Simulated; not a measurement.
The numbers below are computed, except where a source is named.
The niobium ion Nb2+, 39 electrons, occupied as [Ar] 3d10 4s2 4p5.75 4d3 5d0.25 (fractional occupations, a model configuration).

Code: a radial shooting solver on a logarithmic mesh with Libxc functionals. Model: Dirac Kohn-Sham, LDA (Slater exchange, VWN5 correlation), spin-unpolarised, spherical densities, finite nucleus; open shells fill j = l - 1/2 first; Fermi nuclear charge, rms radius 4.324 fm.

Energy parts (Ry):
| part | energy |
|---|---|
| total | -7629.66003 |
| kinetic | 7895.38299 |
| electron-nucleus | -18377.25547 |
| Hartree | 3080.56507 |
| exchange-correlation | -228.35263 |

Orbitals (lengths in bohr, moments of r in powers of bohr; <r^-3> diverges for s and p1/2; r(90%) holds 90 % of the orbital's charge):
orbital	occ.	eigenvalue (Ry)	<r^2>	<r^-3>	<r>	r(90%)
1s1/2	2	-1381.267	0.001761	-	0.03613	0.0647
2s1/2	2	-194.5025	0.02945	-	0.1579	0.244
2p1/2	2	-178.7556	0.02227	-	0.1347	0.220
2p3/2	4	-171.7278	0.02364	2208	0.1392	0.226
3s1/2	2	-33.65189	0.2260	-	0.4439	0.657
3p1/2	2	-27.71830	0.2249	-	0.4391	0.665
3p3/2	4	-26.57831	0.2356	362.6	0.4497	0.681
3d3/2	4	-16.05647	0.2243	52.22	0.4311	0.692
3d5/2	6	-15.84400	0.2279	49.89	0.4347	0.697
4s1/2	2	-5.74204	1.501	-	1.150	1.68
4p1/2	2	-4.08169	1.830	-	1.264	1.87
4p3/2	3.75	-3.92053	1.917	51.35	1.294	1.92
4d3/2	3	-1.54955	3.874	3.932	1.806	2.83
4d5/2	0	-1.53400	3.937	3.740	1.821	2.85
5d3/2	0.25	-0.54068	33.12	0.5231	5.421	7.85
5d5/2	0	-0.53860	33.39	0.5032	5.443	7.88

The highest occupied level is 5d3/2 at -7.356 eV. The configuration is held as typed, so some empty levels lie below it. The density falls to 0.001 e/bohr^3 at r = 3.68 bohr.

The calculation behind this took 0.16 s (wall time) on one thread (processor not recorded).
